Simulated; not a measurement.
C3H7S, charge +1, triplet, at a GFN2-xTB geometry of the parent state (a state made from the parent by changing its charge; the spin is typed, not shown lowest); HF/STO-3G.

Input for the program:
Input:
```yaml
crystal:
  periodic: [false, false, false]
  atoms:
    - {symbol: C, position_ang: [1.33343130, -1.05181077, 0.06783991]}
    - {symbol: C, position_ang: [0.02610474, -0.35944065, 0.20859558]}
    - {symbol: C, position_ang: [-1.23720516, -1.13468848, 0.08929924]}
    - {symbol: S, position_ang: [0.01194070, 1.34082542, -0.16796223]}
    - {symbol: H, position_ang: [1.46068380, -1.49000073, -0.92928836]}
    - {symbol: H, position_ang: [1.40513931, -1.86598336, 0.79053741]}
    - {symbol: H, position_ang: [2.15343639, -0.35722298, 0.23728319]}
    - {symbol: H, position_ang: [-2.07728088, -0.59270601, 0.52510079]}
    - {symbol: H, position_ang: [-1.48977413, -1.34989668, -0.95639772]}
    - {symbol: H, position_ang: [-1.13132823, -2.08851022, 0.60459467]}
    - {symbol: H, position_ang: [-1.24591292, 1.56675262, 0.22115735]}
basis:
  gaussian:
    orbitals: STO-3G
hamiltonian:
  xc: hf
total_charge: 1
magnetization: {spin_polarized: false, initial_magnetization: 2}
```

The log (banner, timings and long lists left out):

```
Functional definition: HF
402 factors; integrals over basis functions are off by at most 4.3e-5 eV
mean field evaluation 1: about -13854.1944 eV, gradient 1.4e1 eV
mean field evaluation 2: about -13854.3860 eV, gradient 1.4e1 eV
mean field evaluation 4: about -13855.5992 eV, gradient 9.4e-1 eV
mean field evaluation 8: about -13855.6060 eV, gradient 1.2e-2 eV
mean field -13855.60595112 eV, -509.1841270368 hartree, gradient 2.2e-5 eV, S^2 2.000000; 0 other end points of the search recorded, 0 dependent functions left out
reference -13855.60595112 eV, -509.1841270368 hartree; 21, 19 occupied and 10, 12 virtual orbitals, 402 factors
Total energy: -13855.60595112 eV, -509.1841270368 hartree
```
